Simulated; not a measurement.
Ionisation ladder of polonium, from Po I to Po VI. Each ion is in the ground configuration listed by NIST, and IE = E(next ion) - E(this ion). Calculated with a radial shooting solver on a logarithmic mesh with Libxc functionals: scalar-relativistic Kohn-Sham, PBEsol, spin-polarised, spherical densities, finite nucleus; open shells are filled with parallel spins first (spin-orbit coupling, left out, can overturn this in heavy ions); Fermi nuclear charge, rms radius 5.5628 fm.

species       configuration  E (hartree)  IE, Delta-SCF (eV)  IE, NIST (eV)       kind  error (eV)
Po I               [Hg] 6p4  -22179.6559               8.218          8.418       exp.      -0.200
Po II              [Hg] 6p3  -22179.3539              17.809             19  semi-emp.      -1.491
Po III             [Hg] 6p2  -22178.6995              26.173             27  semi-emp.      -1.127
Po IV              [Hg] 6p1  -22177.7376              34.884             36     theory      -1.116
Po V                   [Hg]  -22176.4557              59.395             57     theory      +2.395
Po VI    [Xe] 4f14 5d10 6s1  -22174.2729              71.878             69     theory      +2.778

Reference values: NIST Atomic Spectra Database (exp. = measured, semi-emp. = semi-empirical, theory = theoretical value adopted there). Errors are taken from the NIST values before rounding. The ionisation energy per charge of the ion left behind rises most, in proportion, at Po V ([Hg]), from 8.721 to 11.879 eV. Against the entries that are not theoretical the mean signed error is -4.7 % and the largest -7.7 %. Open shells are spherical and high-spin; term and fine-structure splittings are not resolved. Spin-orbit splitting is averaged out at the scalar-relativistic level.

Time and hardware: 7 timed runs behind this took 0.34 to 6 s of wall time each (median 0.39 s), on one thread (processor not recorded).
